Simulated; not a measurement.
C3H7O, charge +1, singlet, geometry from GFN2-xTB. Base run: PBE/STO-3G.

Geometry (Å):
```xyz
11

O     -0.1220    -0.1194     1.3280
C     -0.0080    -0.0110     0.0688
C      0.0737     1.2836    -0.6023
C      0.0485    -1.2534    -0.6959
H     -0.3228     2.1043    -0.0049
H      0.3327    -2.0966    -0.0682
H     -0.4023     1.2625    -1.5820
H      1.1305     1.5022    -0.7978
H      0.6926    -1.1685    -1.5694
H     -0.9559    -1.4669    -1.0800
H     -0.1846     0.7031     1.8543
```
Charge +1, spin multiplicity 1.
All else is at the program's defaults.

Each row names what was changed in the base input (with any setting that the change needs).

```tsv
change	basis functions	E (Eh)
base	27	-190.81205
basis = pcseg-0	50	-192.70152
basis = 6-31G*	74	-193.22928
basis = def2-SVP	91	-193.09124
basis = pcseg-1	91	-193.19450
basis = 6-31G**	95	-193.24349
basis = 6-311G**	114	-193.28646
basis = def2-SVPD	139	-193.10413
basis = aug-cc-pVDZ	155	-193.25597
basis = aug-pcseg-1	155	-193.20707
basis = def2-TZVPD	214	-193.31041
basis = pc-2	218	-193.31761
basis = def2-TZVPP	222	-193.31294
```

Totals compare only among sets that treat the same electrons; sets with core potentials leave the core out.
